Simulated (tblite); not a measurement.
C3H8F3OPSi.
Numbering: `[CH3:1][P@:2](=[O:3])([CH2:4][SiH3:5])[C:6]([F:7])([F:8])[F:9]` (hydrogens: H10, H11, H12 on C1; H13, H14 on C4; H15, H16, H17 on Si5)

Geometry (GFN2-xTB, Å), atoms numbered from 1 in this order:
```
atom  x, y, z in Å
C1     2.0821   -1.0106    0.0992
P2     0.5557   -0.2329    0.7378
O3     0.4555   -0.1712    2.1940
C4    -0.8758   -0.8948   -0.1465
Si5   -2.4349    0.1571    0.2253
C6     0.7432    1.5047    0.0243
F7     1.9666    1.9819    0.2856
F8     0.5816    1.5662   -1.3072
F9    -0.1393    2.3514    0.5614
H10    2.1638   -0.9276   -0.9815
H11    2.0667   -2.0598    0.3920
H12    2.9322   -0.5266    0.5801
H13   -0.6629   -0.9504   -1.2120
H14   -1.0035   -1.9083    0.2359
H15   -2.4619    0.5412    1.6300
H16   -2.4187    1.3135   -0.6701
H17   -3.5574   -0.7217   -0.1120
```

All values are computed: GFN2-xTB (tblite) harmonic vibrations without scaling, gas phase. This tight-binding method is rough: wavenumbers can miss measured ones by several per cent, in bad cases by 10 to 20. Modes of hydrogen on silicon can be 10 to 20 % off. One conformer, not necessarily the lowest.

Harmonic wavenumbers (cm⁻¹): 39.4, 55.7, 107.4, 127.8, 136.9, 160.3, 168.9, 204.8, 237.0, 245.6, 309.4, 372.7, 416.9, 470.9, 474.7, 512.2, 552.4, 660.9, 687.5, 716.1, 741.0, 756.6, 766.1, 784.0, 805.5, 838.2, 865.1, 996.4, 1055.1, 1071.1, 1110.1, 1128.5, 1289.0, 1315.8, 1402.0, 1410.4, 1424.4, 2268.4, 2286.3, 2340.4, 2968.2, 2995.7, 2997.1, 3002.2, 3028.0.

A = 1457, B = 1026, C = 813.6 MHz; mass 176.003 u (most abundant isotopes); point group C1, symmetry number 1.

What is the zero-point energy?

Half the sum of the wavenumbers: 23152 cm⁻¹ = 66.19 kcal/mol.

Entropy at 298.15 K, 1 bar (ideal gas, RRHO, classical rotation)?

Translation 41.43, rotation 29.96, vibration 38.60: S = 110.0 cal/(mol K).

And Cp and H(298.15 K) − H(0)?

Cp = 45.79 cal/(mol K), of which vibrations give 37.85 (their classical limit is 45 R = 89.4); H(298.15 K) − H(0) = 8.38 kcal/mol without the zero-point energy, 6.01 from vibrations.

How do the functions run with temperature in this model?

| T (K) | S (cal/(mol K)) | Cp (cal/(mol K)) | H − H(0) (kcal/mol) | G − H(0) (kcal/mol) | ln q(vib) |
| --- | --- | --- | --- | --- | --- |
| 50 | 61.4 | 14.8 | 0.53 | -2.53 | 0.73 |
| 100 | 74.2 | 22.8 | 1.49 | -5.94 | 2.33 |
| 373.15 | 121.0 | 52.6 | 12.08 | -33.08 | 11.79 |
| 500 | 137.7 | 61.5 | 19.34 | -49.52 | 15.85 |
| 750 | 165.0 | 72.7 | 36.24 | -87.49 | 23.09 |
| 1000 | 186.9 | 79.7 | 55.36 | -131.57 | 29.44 |

q(vib) and H(0) count from the zero-point level.

Blend soft modes into free rotors: weight 1/[1 + (100 cm⁻¹/ν̃)⁴] for the oscillator and the rest for a rotor with moment μB/(μ + B), μ = h/(8π²ν), B = 10⁻⁴⁴ kg m². What vibrational entropy results?

35.66 cal/(mol K) in place of 38.60, which changes −T·S at 298.15 K by +0.88 kcal/mol.

Hindered rotation and anharmonicity are outside this model. Other conformers, if any are populated, would add a mixing term that is left out. The structure is chiral; the term R ln 2 for an equal mix with its mirror image is left out.
